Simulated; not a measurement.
Reactions of C4H8F2O (`FCCCOCF`).

Gas-phase electronic energies from the program, PBE0-D4/def2-TZVP geometries. CCSD(T)/CBS is the MP2 limit (def2-TZVPP, def2-QZVPP) plus CCSD(T) − MP2 in def2-TZVPP, frozen cores. This one scheme is used for every species. DFT in def2-TZVPP. B3LYP here is the variant with VWN-RPA as its local correlation; programs differ in this. def2 core potentials past Kr. For Sn outer-core shells are correlated without core-valence functions, which leaves a few kJ/mol of doubt a bond. Each species was taken in one conformer, which may not be the lowest.

| reaction | B3LYP-D4 (eV) | PBE-D4 (eV) |
| --- | --- | --- |
| `FCCCOCF` + HCl → `FCOCCCl` + `CF` | 0.36 | 0.36 |
| `FCCCOCF` + H₂S → `FCCCS` + `OCF` | -0.19 | -0.25 |
| `FCCCOCF` + `NBO` → `NBOCCF` + `COCF` | 0.52 | 0.55 |
| `FCCCOCF` + H–F → `FCCOCF` + `CF` | 0.51 | 0.56 |
| `FCCCOCF` + `C=C(O)O` → `C=C(O)OCF` + `CCOCF` | 0.26 | 0.28 |
| `FCCCOCF` + `[F][SnH3]` → `F[CH2][SnH2][F]` + `OCCCF` | 0.08 | 0.05 |
| `FCCCOCF` + H₂ → `CCCOCF` + H–F | -0.90 | -0.91 |
| `FCCCOCF` + H₂ → `CCCF` + `OCF` | -0.91 | -0.90 |

**Question.** Give the CCSD(T)/CBS values in the same order. (Best estimate.)

**Answer.** The calculation gave: 0.40, -0.24, 0.61, 0.67, 0.30, -0.01, -1.03, -0.94 eV.

Largest T1 diagnostic: 0.014, for `[F][SnH3]`.

Wall times of runs on species here (2 to 15 atoms): PBE-D4/def2-TZVPP single point (21 runs), 0.1 to 3 s each on 2 to 4 threads, plus one NVIDIA H100 GPU for 2 of the runs; PBE0-D4/def2-TZVP vibrational analysis (16 runs), 0.15 s to 2.9 min each on 2 to 4 threads. They ran on various AMD EPYC, Arm Neoverse and Intel Xeon processors (where recorded). Some hosts and some GPUs were shared with other jobs. The program was a development build.
